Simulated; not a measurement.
Input:

Input:
```yaml
crystal:
  periodic: [false, false, false]
  atoms:
    - {symbol: In, position_ang: [-0.00000000, -0.00000000, -0.27269741]}
    - {symbol: O, position_ang: [0.00000000, 0.00000000, 1.67027163]}
basis:
  gaussian:
    orbitals: def2-TZVP
hamiltonian:
  xc: {name: wB97X-V}
magnetization: {spin_polarized: true, initial_magnetization: 1}
relax: {f_tol: 0.003, max_steps: 100}
```

### Question
Which total energy does the run end on?

### Answer
-265.28428 Eh (wB97X-V/def2-TZVP). The basis has 81 functions.
